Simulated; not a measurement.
Task: Pu70+, 24 electrons, occupied as [Ar] 3d6. Method: Dirac Kohn-Sham, Wu-Cohen GGA, spin-unpolarised, spherical densities, finite nucleus; open shells fill j = l - 1/2 first; Fermi nuclear charge, rms radius 5.8948 fm; computed with a radial shooting solver on a logarithmic mesh with Libxc functionals. Some entries of the table are withheld. Estimate them.

orbital  occ.  eigenvalue (Ry)  r(max) (bohr)  <r^2> (bohr^2)
1s1/2       2        -9343.817       0.007818             (1)
2s1/2       2        -2064.069            (2)             (3)
2p1/2       2              (4)        0.03323        0.002452
2p3/2       4              (5)        0.04236        0.003588
3s1/2       2        -773.4462         0.1301         0.02180
3p1/2       2              (6)         0.1199         0.01935
3p3/2       4              (7)         0.1368         0.02445
3d3/2       4        -637.6998         0.1041         0.01790
3d5/2       2        -621.0599         0.1085         0.01922
4s1/2       0        -396.0553         0.2674         0.08005
4p1/2       0        -386.0650            (8)         0.07668
4p3/2       0        -356.3265            (9)         0.09044

Result: 
(1) 1s1/2 <r^2> (bohr^2): 0.0002465
(2) 2s1/2 r(max) (bohr): 0.04690
(3) 2s1/2 <r^2> (bohr^2): 0.003585
(4) 2p1/2 eigenvalue (Ry): -2010.055
(5) 2p3/2 eigenvalue (Ry): -1693.976
(6) 3p1/2 eigenvalue (Ry): -750.6545
(7) 3p3/2 eigenvalue (Ry): -670.8628
(8) 4p1/2 r(max) (bohr): 0.2602
(9) 4p3/2 r(max) (bohr): 0.2852

Timing: the calculation behind this took 0.1 s (wall time) on one thread (processor not recorded).
